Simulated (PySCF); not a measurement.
# Calculated properties of (CF3CO)2O, `O=C(OC(=O)C(F)(F)F)C(F)(F)F`

(CF3CO)2O, C₄F₆O₃.
SMILES with atom numbers: `[O:1]=[C:2]([O:3][C:4](=[O:5])[C:6]([F:7])([F:8])[F:9])[C:10]([F:11])([F:12])[F:13]`

Structural features include: anhydride, CF3 group and C–F bond.

GFN2-xTB geometry:

- Point group of the GFN2-xTB geometry: C2v
- Rotational constants A, B, C of the GFN2-xTB geometry: 1.586, 0.437, 0.389 GHz

PBE0/pcSseg-1 ground state and GIAO shieldings, non-relativistic (PySCF):

- Dipole moment: 1.03 D
- HOMO energy: -9.47 eV
- LUMO energy: -2.74 eV
- HOMO–LUMO gap: 6.73 eV
- Lowest Hirshfeld atomic charge: -0.18 e on O1/O5
- Highest Hirshfeld atomic charge: +0.26 e on C6/C10
- 13C chemical shifts (computed TMS as zero) by class: 156.9 (C2/C4), 123.0 (C6/C10) ppm
- Isotropic shieldings of nuclei other than C and H, by class: -151 (O1/O5), 51 (O3), 259 (F7/F8/F9/F11/F12/F13) ppm
- Mayer bond orders between heavy atoms: O1–C2 2.11, C2–O3 0.95, O3–C4 0.95, C4–O5 2.11, C4–C6 0.87, C6–F7 1.02, C6–F8 1.04, C6–F9 1.02, C2–C10 0.87, C10–F11 1.02, C10–F12 1.02, C10–F13 1.04

Monoisotopic mass from the formula: 209.9752 u.

Point group C2v permits a dipole; with 1.03 D the species has a pure rotational spectrum. The rotational constants make it an asymmetric top with κ = (2B − A − C)/(A − C) = -0.92, nearer the prolate limit (−1). With B = h/(8π²I), that is 505.379 GHz u Å² over I, the principal moments of inertia are 318.7, 1155.5 and 1297.5 u Å² (most abundant isotopes). In atomic units the dipole is 0.40 e·bohr (1 au = 2.5417 D).

One conformer (not necessarily the lowest) at the GFN2-xTB geometry, without solvent or vibrations. NMR classes are plain means over equivalent atoms (diastereotopic ones count apart unless rotation or inversion swaps them), as if these changed places fast; in this geometry the members of some classes differ.

Shape of the structure used: `[O:1]=[C:2]([O:3][C:4](=[O:5])[C:6]([F:7])([F:8])[F:9])[C:10]([F:11])([F:12])[F:13]`: O1–C2–O3–C4 1°, C2–O3–C4–O5 1°, O3–C4–C6–F7 -60°, O1–C2–C10–F11 120°.

Timing: the PBE0/pcSseg-1 NMR shielding run behind this (13 atoms in its input) took 32 s of wall time on one thread (processor not recorded).
